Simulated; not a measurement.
All-electron atom: the tantalum ion Ta2+ in [Xe] 4f14 5d3.

All-electron calculation, Dirac Kohn-Sham, PBEsol, spin-unpolarised, spherical densities, point nucleus; open shells are shared between the two j in proportion to 2j + 1. Program: a radial shooting solver on a logarithmic mesh with Libxc functionals.

Energy parts (hartree):
total: -15620.3662
kinetic: 17537.5474
electron-nucleus: -38927.5107
Hartree: 6081.8545
exchange-correlation: -312.2573

Orbitals (lengths in bohr, moments of r in powers of bohr; r(max) is where P^2 peaks; r(90%) holds 90 % of the orbital's charge):
orbital  occ.  eigenvalue (hartree)      <r>  r(90%)   r(max)  small-component weight
1s1/2       2             -2472.130  0.01866  0.0340  0.01167                7.56e-02
2s1/2       2             -424.9362  0.07835   0.122  0.06706                1.71e-02
2p1/2       2             -406.1332  0.06488   0.108  0.04993                1.72e-02
2p3/2       4             -359.4765  0.07272   0.118  0.05666                1.55e-02
3s1/2       2             -97.77170   0.2044   0.300   0.1890                5.60e-03
3p1/2       2             -89.41950   0.1943   0.292   0.1770                5.55e-03
3p3/2       4             -79.37640   0.2089   0.313   0.1909                5.08e-03
3d3/2       4             -65.27749   0.1830   0.285   0.1497                4.97e-03
3d5/2       6             -63.08951   0.1875   0.291   0.1535                4.84e-03
4s1/2       2             -20.37684   0.4587   0.659   0.4294                1.84e-03
4p1/2       2             -16.93596   0.4645   0.676   0.4295                1.75e-03
4p3/2       4             -14.62021   0.4977   0.724   0.4588                1.57e-03
4d3/2       4              -8.96804   0.5166   0.776   0.4564                1.38e-03
4d5/2       6              -8.54265   0.5281   0.793   0.4658                1.33e-03
5s1/2       2              -3.24880    1.101    1.59   0.9893                3.99e-04
5p1/2       2              -2.25196    1.219    1.78    1.066                3.24e-04
5p3/2       4              -1.92896    1.324    1.94    1.152                2.76e-04
4f5/2       6              -1.51837   0.6337    1.06   0.4384                9.13e-04
4f7/2       8              -1.44548   0.6446    1.08   0.4436                8.92e-04
5d3/2     1.2              -0.68882    1.947    3.02    1.526                1.26e-04
5d5/2     1.8              -0.66288    2.006    3.12    1.572                1.19e-04

The highest occupied level is 5d5/2 at -18.038 eV. Summed over all electrons, <r^2> = 41.35 bohr^2, which gives a Langevin (diamagnetic) susceptibility term of -32.7 x 10^-6 cm^3/mol. For comparison, the ionisation energy in NIST's Atomic Spectra Database is 23 eV (theoretical). In exact Kohn-Sham theory the highest level is minus the ionisation energy, but local and semilocal functionals leave it too shallow, through self-interaction and a potential that decays too fast; potentials with the right tail come closer.

Beside tabulated values, note that spin-unpolarised runs miss the spin-polarisation part of the exchange energy of open shells.

Run time: the run behind this took 0.15 s of wall time on one thread (processor not recorded).
